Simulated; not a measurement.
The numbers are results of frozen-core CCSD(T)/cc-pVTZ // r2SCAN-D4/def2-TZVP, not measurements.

Input:
```yaml
crystal:
  periodic: [false, false, false]
  atoms:
    - { symbol: B, position_ang: [1.603835, 0.090545, -0.03794] }
    - { symbol: B, position_ang: [0.085529, 0.016193, -0.000456] }
    - { symbol: C, position_ang: [-1.308961, -0.164108, 0.245391] }
    - { symbol: O, position_ang: [-1.292238, 0.418916, -0.906655] }
    - { symbol: H, position_ang: [2.778345, 0.133324, -0.026189] }
    - { symbol: H, position_ang: [-2.208974, -0.466131, 0.775785] }
basis:
  gaussian: { orbitals: cc-pVTZ }
correlation:
  method: ccsd_t
```

Output:

```
WARN dft: RAYON_NUM_THREADS=2 ignored (pool sized by the plan → 2); use --threads N
Functional definition: HF
868 factors; integrals over basis functions are off by at most 1.4e-3 eV
mean field evaluation 1: about -4434.5832 eV, gradient 3.7e1 eV
mean field evaluation 2: about -4434.5868 eV, gradient 3.7e1 eV
mean field evaluation 4: about -4438.8160 eV, gradient 5.2e0 eV
mean field evaluation 8: about -4439.1644 eV, gradient 3.6e-1 eV
mean field evaluation 16: about -4439.1659 eV, gradient 2.2e-6 eV
mean field evaluation 32: about -4437.3161 eV, gradient 4.1e0 eV
mean field evaluation 64: about -4436.7373 eV, gradient 1.4e-2 eV
mean field evaluation 96: about -4427.7735 eV, gradient 3.7e1 eV
mean field -4439.16590898 eV, -163.1363381802 hartree, gradient 2.2e-6 eV, S^2 0.000000; 3 other end points of the search recorded, 0 dependent functions left out; unrestricted orbitals would lower it
determinant -4439.16590898 eV, -163.1363381802 hartree, with singles and doubles -4455.55407872 eV, -163.7385923101 hartree
determinant -4436.73731613 eV, -163.0470890393 hartree, with singles and doubles -4452.89292929 eV, -163.6407968723 hartree
4 core orbitals not correlated
reference -4439.16590898 eV, -163.1363381802 hartree; 9, 9 occupied and 135, 135 virtual orbitals, 868 factors
second order -15.65808730 eV of doubles, -0.00000000 eV of singles
cycle   1  -16.17012524 eV  change    -1.3e0 eV  update   3.1e-2
cycle   2  -16.22419238 eV  change   -5.4e-2 eV  update   9.6e-3
cycle   3  -16.21807476 eV  change    6.1e-3 eV  update   6.8e-3
cycle   4  -16.22346577 eV  change   -5.4e-3 eV  update   4.4e-3
cycle   5  -16.22702894 eV  change   -3.6e-3 eV  update   2.8e-3
cycle   6  -16.22811307 eV  change   -1.1e-3 eV  update   8.9e-4
cycle   7  -16.22869197 eV  change   -5.8e-4 eV  update   3.7e-4
cycle   8  -16.22867662 eV  change    1.5e-5 eV  update   1.4e-4
cycle   9  -16.22865548 eV  change    2.1e-5 eV  update   6.2e-5
cycle  10  -16.22859207 eV  change    6.3e-5 eV  update   2.3e-5
cycle  11  -16.22860309 eV  change   -1.1e-5 eV  update   9.5e-6
perturbative correction -0.93958020 eV, -0.0345289354 hartree
Total energy: -4456.33409227 eV, -163.7672572791 hartree
```

Cost: very roughly 40 core-seconds.
